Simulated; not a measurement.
Two members of one family (Diphenyliodonium salts), computed with an electronic-structure code in the gas phase; def2 core potentials for I, no spin–orbit coupling. The two geometries come from different levels. Binding counts from free atoms in the multiplicity of their measured ground term, without zero-point energy. Sets without diffuse functions give affinities that are too small. A dash marks a value that wasn't run or was left out as unsound. The structures are stationary points that may keep the symmetry of their start. Remarks come from the PBE and PBE0 runs and from stability tests at other levels; not every state was tested. A HOMO above zero means that the electron is unbound at that level and held by the basis, or that self-interaction error raises the level; the energy of removing that electron tells which. HOMO above LUMO (over both spins in singlets and doublets, within one spin in higher multiplets; at PBE or PBE0), or a gap under 0.15 eV within one spin, warns that the state may not be the lowest or that an electron is smeared out.

First: diphenyliodonium bromide (singlet, charge 0, PBE-D4/def2-SVP geometry).

| atom | x (Å) | y (Å) | z (Å) |
| --- | --- | --- | --- |
| Br1 | 2.009 | -1.396 | -0.038 |
| C2 | 2.766 | 3.942 | 1.154 |
| C3 | 1.460 | 3.857 | 1.659 |
| C4 | 0.628 | 2.783 | 1.287 |
| C5 | 1.142 | 1.830 | 0.405 |
| I6 | -0.397 | 0.371 | -0.311 |
| C7 | -1.351 | -1.645 | -0.552 |
| C8 | -2.651 | -1.685 | -0.045 |
| C9 | -3.421 | -2.838 | -0.292 |
| C10 | -2.875 | -3.905 | -1.021 |
| C11 | -1.558 | -3.831 | -1.506 |
| C12 | -0.772 | -2.689 | -1.265 |
| C13 | 2.437 | 1.879 | -0.107 |
| C14 | 3.251 | 2.961 | 0.273 |
| H15 | 3.416 | 4.778 | 1.455 |
| H16 | 1.082 | 4.616 | 2.361 |
| H17 | -0.396 | 2.706 | 1.685 |
| H18 | -3.074 | -0.845 | 0.529 |
| H19 | -4.447 | -2.898 | 0.102 |
| H20 | -3.476 | -4.808 | -1.204 |
| H21 | -1.129 | -4.668 | -2.078 |
| H22 | 0.273 | -2.622 | -1.605 |
| H23 | 2.811 | 1.077 | -0.762 |
| H24 | 4.275 | 3.029 | -0.125 |

| level | HOMO (eV) | LUMO (eV) | gap (eV) | vertical IE (eV) | vertical EA (eV) | vertical triplet (eV) | binding per atom (eV) |
| --- | --- | --- | --- | --- | --- | --- | --- |
| PBE-D4/def2-SVP | -5.40 | -4.13 | 1.27 | 7.81 | 1.93 | 1.12 | 4.97 |
| PBE-D4/def2-TZVP | -5.60 | -4.21 | 1.39 | – | – | – | 4.91 |
| r2SCAN-D4/def2-TZVP | -5.82 | -4.23 | 1.59 | – | – | – | 4.75 |
| PBE0-D4/def2-SVP | -6.49 | -3.61 | 2.88 | 7.94 | 2.20 | 0.91 | 4.85 |
| PBE0-D4/def2-TZVP | -6.56 | -3.63 | 2.94 | – | – | – | 4.78 |

Remarks: gap within one spin near zero at PBE or PBE0 (+1 doublet), HOMO above zero (-1 doublet).

Second: diphenyliodonium chloride (singlet, charge 0, r2SCAN-D4/def2-SVP geometry).

```xyz
24

Cl   -0.376   -1.999    0.839
C     4.519   -1.425   -1.269
C     4.303   -0.083   -0.950
C     3.004    0.377   -0.685
C     1.960   -0.540   -0.754
I    -0.045    0.398   -0.585
C    -1.988    0.755    0.440
C    -2.176    2.091    0.779
C    -3.430    2.472    1.281
C    -4.442    1.521    1.430
C    -4.212    0.186    1.083
C    -2.966   -0.217    0.587
C     2.141   -1.883   -1.055
C     3.443   -2.319   -1.324
H     5.534   -1.781   -1.467
H     5.142    0.616   -0.891
H     2.828    1.427   -0.430
H    -1.377    2.830    0.666
H    -3.601    3.515    1.565
H    -5.416    1.820    1.829
H    -5.005   -0.559    1.199
H    -2.746   -1.260    0.342
H     1.290   -2.569   -1.053
H     3.613   -3.371   -1.576
```

Estimate the same table for the second.


```csv
level,HOMO (eV),LUMO (eV),gap (eV),vertical IE (eV),vertical EA (eV),vertical triplet (eV),binding per atom (eV)
PBE-D4/def2-SVP,-5.50,-3.89,1.61,7.87,1.63,1.36,4.99
PBE-D4/def2-TZVP,-5.72,-4.00,1.72,–,–,–,4.93
r2SCAN-D4/def2-TZVP,-5.91,-4.00,1.91,–,–,–,4.76
PBE0-D4/def2-SVP,-6.54,-3.31,3.23,8.04,1.87,1.19,4.86
PBE0-D4/def2-TZVP,-6.67,-3.37,3.30,–,–,–,4.80
```

Remarks: gap within one spin near zero at PBE or PBE0 (+1 doublet), HOMO above zero (-1 doublet).

Wall times with 24 atoms in the input: PBE-D4/def2-SVP single point (8 runs), 6.5 to 47 s each; PBE-D4/def2-TZVP single point (2 runs), 20 to 21 s each; PBE0-D4/def2-SVP single point (8 runs), 11 to 80 s each; r2SCAN-D4/def2-TZVP single point (2 runs), 32 to 35 s each; PBE-D4/def2-SVP relaxation, 48 s; PBE0-D4/def2-TZVP single point (2 runs), 41 to 57 s each; r2SCAN-D4/def2-SVP relaxation, 88 s. They ran on 4 threads of Arm Neoverse V1 or Arm Neoverse V2. Launch command: `dft run in.yaml --threads 4 --pin off --events-out ev --progress --plain --max-ram 6963MiB`. Each time covers all that its run computed. The hosts were shared with other jobs. The program was a development build.
